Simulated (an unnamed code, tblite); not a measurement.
Cost and result up the ladder for cis-NiI2(PMe2H)2 (C4H14I2NiP2) (23 atoms). Total charge 0; singlet. Geometry: r2SCAN-D4/def2-SVP.

```csv
atom,x (Å),y (Å),z (Å)
Ni1,-0.8541,0.4010,0.8738
I2,-2.2165,2.5316,1.1187
I3,-1.6902,-0.5803,3.0633
P4,0.3368,-1.3626,0.7094
C5,1.6570,-1.6137,1.9534
C6,-0.4985,-2.9866,0.5767
H7,1.1281,-1.4158,-0.4801
H8,2.2875,-0.7139,2.0040
H9,2.2778,-2.4819,1.6823
H10,1.1904,-1.7684,2.9365
H11,-1.0259,-3.1913,1.5190
H12,-1.2380,-2.9521,-0.2367
H13,0.2390,-3.7777,0.3692
P14,-0.1634,1.2297,-0.9679
C15,-1.3765,1.5627,-2.2984
C16,0.8695,2.7396,-0.8859
H17,0.7312,0.3759,-1.6850
H18,-1.9730,0.6576,-2.4845
H19,-0.8544,1.8548,-3.2231
H20,-2.0525,2.3643,-1.9696
H21,0.2556,3.5650,-0.4984
H22,1.7072,2.5725,-0.1931
H23,1.2629,2.9897,-1.8836
```

The unnamed code on 6 threads of Intel Xeon on a shared host; xTB runs through tblite. Times are rough, summed over both states, and most runs start from the orbitals of an earlier one. No level here is sound enough to serve as a yardstick. The other state is a doublet.

In the def2 sets I takes a core potential; there is no spin–orbit coupling. The xTB rows come from tblite. HOMO above LUMO, or a gap near zero within one spin, warns that the state may not be the lowest or that an electron is smeared out. The order of the spin states hangs on the level: the triplet lies 0.16 eV below the singlet at PBE0-D4/def2-TZVP, but 0.37 eV above it at PBE-D4/def2-TZVP.

Raw xTB energies of ions are shifted by several eV.

```
                         level  functions  wall time
                      GFN2-xTB         75          –
                      GFN1-xTB         89          –
PBE-D4/def2-TZVP (with forces)        427    1.8 min
             PBE0-D4/def2-TZVP        427    3.1 min
```

Question: Estimate what each level gives for the vertical IE (eV).

Answer: 
| level | vertical IE (eV) | remarks |
| --- | --- | --- |
| GFN2-xTB | 12.46 | – |
| GFN1-xTB | 12.26 | – |
| PBE-D4/def2-TZVP (with forces) | 7.21 | gap within one spin near zero (+1 doublet), restricted SCF unstable in HF (singlet) |
| PBE0-D4/def2-TZVP | 7.43 | restricted SCF unstable in HF (singlet) |

Wall times with 23 atoms in the input: PBE-D4/def2-TZVP single point in the unnamed code (2 runs), 26 to 81 s each on 6 threads; PBE0-D4/def2-TZVP single point in the unnamed code (2 runs), 52 s to 2.2 min each on 6 threads. They ran on Intel Xeon at 2.5 GHz. Each time covers all that its run computed. The machines were shared, and the unnamed code was a development build.
